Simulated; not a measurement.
Reactions of AlH$_{6}$NOSi (`[OH][AlH][NH][SiH3]`).

Gas-phase electronic energies from the program, PBE0-D4/def2-TZVP geometries. CCSD(T)/CBS adds triple-zeta CCSD(T) − MP2 to the extrapolated MP2 energy (def2 sets, frozen cores). This one scheme is used for every species. def2 core potentials past Kr. For Se, Te outer-core shells are correlated without core-valence functions, which leaves a few kJ/mol of doubt a bond. Scalar relativity is left out up to krypton. One conformer a species, not always the lowest.

(1) Order these by ΔE at CCSD(T)/CBS, lowest first. (Best estimate.)
A. `[OH][AlH][NH][SiH3]` + `OCF` → `[OH][AlH][O]CF` + `N[SiH3]`
B. `[OH][AlH][NH][SiH3]` + `CC1BN1` → `[SiH3]C1BN1` + `C[NH][AlH][OH]`
C. `[OH][AlH][NH][SiH3]` + `CC(=N)O` → `N=C(O)[SiH3]` + `C[NH][AlH][OH]`
D. `[OH][AlH][NH][SiH3]` + `FC(F)(F)[SiH2]Cl` → `[SiH3][NH][AlH][SiH2]Cl` + `OC(F)(F)F`
E. `[OH][AlH][NH][SiH3]` + H₂Te → `[SiH3][NH][AlH][TeH]` + H₂O
F. `[OH][AlH][NH][SiH3]` + `C[SeH]` → `C[Se][AlH][OH]` + `N[SiH3]`

Largest T1 diagnostic: 0.014, for `N=C(O)[SiH3]`.

## Answers

(1) A (-38.8 kJ/mol), F (-14.9 kJ/mol), E (+11.7 kJ/mol), B (+110.8 kJ/mol), D (+125.4 kJ/mol), C (+135.5 kJ/mol).

Wall-clock times of runs on species here (3 to 12 atoms): PBE0-D4/def2-TZVP relaxation (17 runs), 0.8 to 79 s each; PBE0-D4/def2-TZVP vibrational analysis (15 runs), 0.8 s to 4 min each. They ran on 2 to 4 threads of various Arm Neoverse and Intel Xeon processors (where recorded). Some hosts were shared, so the times are rough. The program was a development build.
